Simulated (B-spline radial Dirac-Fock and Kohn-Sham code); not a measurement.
Subshell cross sections of Th⁺, photon energy 7810 eV

System: Th⁺, [Rn] 6d1 7s2.

These are calculated numbers from an atomic code on a B-spline grid; the model is Dirac-Hartree-Slater photoionisation with all multipoles and Dirac-Fock thresholds. The asymmetry parameter β is from the dipole term alone. Kinetic energies are from the vacuum level. Open shells are spread statistically over j, without multiplet splitting.

```tsv
subshell	electrons	binding (eV)	kinetic (eV)	σ (kb)	β
3s	2	5208.6	2601.4	7.61	1.82
3p1/2	2	4854.8	2955.2	11.3	1.53
3p3/2	4	4070.7	3739.3	23.1	1.61
3d3/2	4	3510.1	4299.9	20.8	1.29
3d5/2	6	3351.5	4458.5	27.2	1.24
4s	2	1353.3	6456.7	2.44	1.85
4p1/2	2	1194.6	6615.4	3.14	1.68
4p3/2	4	990.7	6819.3	5.88	1.75
4d3/2	4	736.0	7074.0	4.25	1.40
4d5/2	6	698.3	7111.7	5.52	1.27
4f5/2	6	361.8	7448.2	0.910	0.89
4f7/2	8	352.6	7457.4	1.10	0.86
5s	2	315.4	7494.6	0.635	1.85
5p1/2	2	252.7	7557.3	0.745	1.70
5p3/2	4	206.4	7603.6	1.35	1.77
5d3/2	4	111.3	7698.7	0.781	1.41
5d5/2	6	104.4	7705.6	1.01	1.27
6s	2	61.77	7748.2	0.135	1.85
6p1/2	2	41.37	7768.6	0.138	1.70
6p3/2	4	33.07	7776.9	0.237	1.78
6d3/2	0.4	12.49	7797.5	0.00841	1.41
6d5/2	0.6	12.08	7797.9	0.0106	1.27
7s	2	11.32	7798.7	0.0223	1.85
```

Branching ratios of the spin-orbit partners (statistical value in brackets): 3p 2.04 (2.00), 3d 1.30 (1.50), 4p 1.87 (2.00), 4d 1.30 (1.50), 4f 1.21 (1.33), 5p 1.81 (2.00), 5d 1.29 (1.50), 6p 1.72 (2.00), 6d 1.26 (1.50).
